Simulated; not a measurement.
Species: Th3+. Configuration: [Rn] 5f1.

Calculated with a radial shooting solver on a logarithmic mesh with Libxc functionals: Dirac Kohn-Sham, PBEsol, spin-unpolarised, spherical densities, finite nucleus; open shells are shared between the two j in proportion to 2j + 1; Fermi nuclear charge, rms radius 5.7848 fm.

Energy parts (eV):
total: -721487.96
kinetic: 872354.80
electron-nucleus: -1850100.22
Hartree: 268564.68
exchange-correlation: -12307.22

Orbitals (lengths in bohr, moments of r in powers of bohr; <r^-3> diverges for s and p1/2; r(90%) holds 90 % of the orbital's charge):
orbital	occ.	eigenvalue (eV)	<r^-3>	r(90%)	<r^2>
1s1/2	2	-109647.1	-	0.0261	0.0002789
2s1/2	2	-20327.18	-	0.0924	0.004122
2p1/2	2	-19607.31	-	0.0801	0.002850
2p3/2	4	-16176.49	32610	0.0933	0.004018
3s1/2	2	-5106.580	-	0.225	0.02666
3p1/2	2	-4775.187	-	0.216	0.02398
3p3/2	4	-3989.502	8010	0.241	0.03014
3d3/2	4	-3452.960	1422	0.216	0.02268
3d5/2	6	-3291.632	1108	0.223	0.02433
4s1/2	2	-1296.302	-	0.475	0.1244
4p1/2	2	-1147.278	-	0.479	0.1244
4p3/2	4	-944.7091	2085	0.530	0.1526
4d3/2	4	-704.0760	345.2	0.540	0.1531
4d5/2	6	-666.5922	261.9	0.556	0.1622
4f5/2	6	-350.8309	63.48	0.572	0.1589
4f7/2	8	-341.2754	59.57	0.580	0.1636
5s1/2	2	-299.1553	-	0.987	0.5457
5p1/2	2	-242.2814	-	1.04	0.5972
5p3/2	4	-195.8441	475.7	1.15	0.7345
5d3/2	4	-112.4194	63.70	1.34	0.9554
5d5/2	6	-105.6245	47.67	1.38	1.017
6s1/2	2	-64.8526	-	2.19	2.666
6p1/2	2	-48.6056	-	2.46	3.319
6p3/2	4	-40.8292	78.06	2.76	4.163
5f5/2	0.428571	-22.9236	4.497	2.52	2.968
5f7/2	0.571429	-22.2877	4.117	2.58	3.108

The highest occupied level is 5f7/2 at -22.288 eV. The density falls to 0.001 e/bohr^3 at r = 3.67 bohr. For comparison, the ionisation energy in NIST's Atomic Spectra Database is 28.65 eV (measured). In exact Kohn-Sham theory the highest level is minus the ionisation energy, but local and semilocal functionals leave it too shallow, through self-interaction and a potential that decays too fast; potentials with the right tail come closer. The electron density at the nucleus is 5.209e+06 e/bohr^3.

Beside tabulated values, note that spin-unpolarised runs miss the spin-polarisation part of the exchange energy of open shells.

The calculation behind this took 0.15 s of wall time on one thread (processor not recorded).
